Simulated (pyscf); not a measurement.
## Concerted two-bond exchange: `[CH3][Zr]([Cl])([Cl])[Cl]` → `[Cl][CH2][ZrH]([Cl])[Cl]`

Gas phase, singlet surface, charge 0. Bonds broken: C1–H6, Zr2–Cl3. Bonds formed: C1–Cl3, Zr2–H6. Single points on ωB97X-D3(BJ)/def2-SVP structures (PySCF, gas phase).

Transition state (Å):

```xyz
8

C     -0.0634    -0.3181     1.4293
Zr    -0.3344    -0.1949    -0.6409
Cl    -2.2637    -0.4323     0.9491
Cl    -0.4865     1.9479    -1.5927
Cl    -0.2122    -2.1897    -1.8764
H      1.3479    -0.1381     0.1691
H      0.1059    -1.2628     1.9690
H     -0.0154     0.5588     2.0934
```

One imaginary mode, 649i cm⁻¹; descent along it reached the two sides named.

```csv
bond,change,reactant side (Å),saddle,product side
C1–H6,breaks,1.104,1.901,2.7
Zr2–Cl3,breaks,2.330,2.511,2.580
C1–Cl3,forms,3.6,2.255,1.854
Zr2–H6,forms,2.8,1.868,1.823
```

Electronic energies relative to the reactant's lowest minimum found (kJ/mol):

| level | barrier | reaction energy | reverse barrier |
|---|---|---|---|
| ωB97X-D3(BJ)/def2-TZVP | 299.6 | +251.9 | 47.7 |
| PBE/def2-TZVP | 276.9 | +249.5 | 27.3 |
| r²SCAN/def2-TZVP | 287.8 | +257.7 | 30.1 |
| B3LYP-D3(BJ)/def2-TZVP | 288.3 | +255.6 | 32.6 |
| PBE0-D3(BJ)/def2-TZVP | 291.2 | +251.7 | 39.5 |
| M06-2X/def2-TZVP | 302.6 | +255.2 | 47.4 |
| ωB97M-D3(BJ)/def2-TZVP | 294.5 | +249.4 | 45.0 |
| HF/def2-TZVP | 316.3 | +263.8 | 52.5 |

With ωB97M-D3(BJ)/def2-TZVP energies and thermal terms (ideal gas, 1 atm, RRHO with modes under 100 cm⁻¹ raised to 100, one conformer, R ln 2 for rigid chiral ones), in kJ/mol:

| T (K) | ΔH‡ | ΔG‡ | ΔH | ΔG |
|---|---|---|---|---|
| 298 | 280.9 | 284.0 | +241.7 | +243.7 |
| 600 | 279.3 | 287.8 | +241.7 | +245.8 |
| 900 | 278.3 | 292.2 | +242.6 | +247.6 |
| 1200 | 277.1 | 297.0 | +243.5 | +249.2 |

What is counted as broken (Cl–Zr) persists as a longer contact within the product, which is a single molecule. Cl–CH₂–ZrH(Cl)–Cl is closed by a dative Cl–Zr contact. One saddle was located; it need not be the lowest between these sides. Elements past Kr carry the def2 core potentials, without spin-orbit coupling.
